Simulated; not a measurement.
The scandium ion Sc10+, 11 electrons, occupied as [Ne] 3s1.

All-electron calculation, scalar-relativistic Kohn-Sham, PBE, spin-polarised, spherical densities, finite nucleus; open shells are filled with parallel spins first; Fermi nuclear charge, rms radius 3.5459 fm. Program: a radial shooting solver on a logarithmic mesh with Libxc functionals.

Energy parts (hartree):
part                       energy
total                  -726.51158
kinetic                 732.55361
electron-nucleus      -1624.36449
Hartree                 197.88236
exchange-correlation    -32.58306

Orbitals (lengths in bohr, moments of r in powers of bohr; r(90%) holds 90 % of the orbital's charge):
orbital  occ.  eigenvalue (hartree)  r(90%)
1s up       1             -170.6031   0.130
1s down     1             -170.5821   0.130
2s up       1             -25.84798   0.527
2s down     1             -25.81523   0.526
2p up       3             -22.75969   0.497
2p down     3             -22.72982   0.496
3s up       1              -8.82874    1.32
3s down     0              -8.63079    1.31
3p up       0              -7.95550    1.35
3p down     0              -7.75931    1.34
4s up       0              -4.38152    2.47

The highest occupied level is 3s up at -240.24 eV. The spin density at the nucleus is 57.66 e/bohr^3 (1s 0.53, 2s -0.25, 3s 57.39). Spin moment in Bohr magnetons: 1. Summed over all electrons, <r^2> = 1.896 bohr^2, which gives a Langevin (diamagnetic) susceptibility term of -1.5 x 10^-6 cm^3/mol. The density falls to 0.001 e/bohr^3 at r = 1.82 bohr. The electron density at the nucleus is 7293 e/bohr^3 (large components only). For comparison, the ionisation energy in NIST's Atomic Spectra Database is 249.80 eV (semi-empirical). In exact Kohn-Sham theory the highest level is minus the ionisation energy, but local and semilocal functionals leave it too shallow, through self-interaction and a potential that decays too fast; potentials with the right tail come closer.

The run behind this needed 0.09 s (wall time) on one thread (processor not recorded).
